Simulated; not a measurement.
The structure below was handed to an optimiser as a first guess. N(SiH3)3, start shape: trigonal planar.

```xyz
13

N      0.0000     0.0000     0.0000
Si     1.8771     0.0000     0.0000
H      2.3711     0.0000     1.3951
H      2.3711    -1.2082    -0.6976
H      2.3711     1.2082    -0.6976
Si    -0.9385     1.6256     0.0000
H     -1.1856     2.0534    -1.3951
H     -2.2319     1.4493     0.6976
H     -0.1392     2.6575     0.6976
Si    -0.9385    -1.6256     0.0000
H     -1.1856    -2.0534    -1.3951
H     -0.1392    -2.6575     0.6976
H     -2.2319    -1.4493     0.6976
```
Charge 0, spin multiplicity 1.

Level of theory: PBE-D3(BJ)/def2-TZVP, restricted as run.

After 11 energy evaluations the energy has fallen by 12.4 kcal/mol and the intended bonds are there, in a shape that is trigonal planar. The end point (Cs): first-order saddle, 66i cm⁻¹. The lowest imaginary mode moves mainly H8, H13, H5, H4, H3. The symmetry of the start probably held the run here.
Displaced along the imaginary mode, the structure relaxes by a further 0.44 kcal/mol and now the bonds are those of the previous point, in a shape that is trigonal planar (now against before: another conformation, H–Si–N–Si torsions 0/60° against 27/29/37°). The end point (C3h): minimum.

Final distances N1–Si2 1.749 Å, N1–Si6 1.749 Å, N1–Si10 1.749 Å; angles at N1 120, 120, 120°.

Bonds are judged by distance (1.2 times the sum of covalent radii, 1.32 for bridging hydrogen, 1.5 where pieces are held stiffly; atoms across a flat four-ring of two O, N, S or halogen bridges, and doubly bridged s-block atoms, are not joined).
